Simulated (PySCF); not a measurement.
Worked example: oscillator strength and radiative lifetime

Al(H)2(F)(NH3) (AlFH₅N), SMILES N.[F][AlH2] (of its parts, which are bonded in the computed structure), neutral, multiplicity 1.

The structure is a stationary point at B3LYP-D3(BJ)/def2-TZVP.

TDDFT-B3LYP/def2-SVPD run with PySCF 2.14.0 puts the first singlet state with f over 0.02 at 7.17 eV (vertical), with the transition dipole (0.353, -0.687, 0.000) in atomic units.

Task: Find the oscillator strength, the wavelength and the radiative lifetime that this transition would have in vacuum if emission retraced absorption.

Result: 
|μ|² = 0.5966 au, so |μ| = 1.96 D. ΔE = 7.17/27.211 = 0.2635 hartree. f = (2/3) ΔE |μ|² = 0.105 (the program prints 0.105).
λ = 1239.84/7.17 = 173 nm; ν = 57830 cm⁻¹.
Einstein's coefficient A = 0.6670 ν² f s⁻¹ (ν in cm⁻¹) = 2.3e8 s⁻¹, so τ = 1/A = 4.3 ns. This state is S3; the lower singlets have f = 0.004, 0.005. The figure is the radiative limit of this one transition; relaxation, internal conversion, crossing to triplets and a medium change what is measured.
